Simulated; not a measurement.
Reaction (redistribution): `[OH][Mg][Cl]` + `CO[Si](Cl)(Cl)N(C)C` → `C[N](C)[Mg][OH]` + `CO[Si](Cl)(Cl)Cl`

Gas-phase electronic energies from the program, PBE0-D4/def2-TZVP geometries. CBS: MP2 limit from def2 TZ/QZ plus the TZ coupled-cluster correction, frozen cores. DFT in def2-TZVPP. For Mg outer-core shells are correlated without core-valence functions, which leaves a few kJ/mol of doubt a bond. Each species was taken in one conformer, which may not be the lowest.

```csv
level,ΔE (kcal/mol)
r2SCAN0-D4,34.6
B2PLYP,31.8
PBE-QIDH,33.3
BLYP,28.3
BHLYP,34.2
HF/def2-QZVPP,37.2
MP2/def2-QZVPP,32.4
SCS-MP2/def2-QZVPP,32.4
```

(1) What does CCSD(T)/CBS give? (An estimate is asked.)

Largest T1 diagnostic among the species: 0.011.

Answers

(1) The program gave: +32.7 kcal/mol. The listed levels differ from it by 1.9, -0.9, 0.6, -4.4, 1.5, 4.5, -0.3, -0.3 kcal/mol.

From PBE to PBE0 (25 % exact exchange), in def2-TZVPP and without D4, ΔE moves by +2.8 kcal/mol. In def2-TZVPP, CCSD(T) changes the Hartree–Fock value by −4.3 kcal/mol (the triples alone add −0.6 kcal/mol) and MP2 changes it by −4.7 kcal/mol.

CCSD(T)/CBS has its own doubt, a few kJ/mol and more with outer-core shells, so smaller differences from it don't rank the levels.

Wall-clock times of runs on species here (4 to 17 atoms): PBE0-D4/def2-TZVPP single point (4 runs), 0.65 to 13 s each on 2 to 4 threads, plus one NVIDIA H100 GPU for one of the runs; PBE0-D4/def2-TZVP vibrational analysis (3 runs), 8.5 s to 11 min each on 4 threads. The processor was Arm Neoverse V1 (where recorded). Some hosts and some GPUs were shared, and the program was a development build.
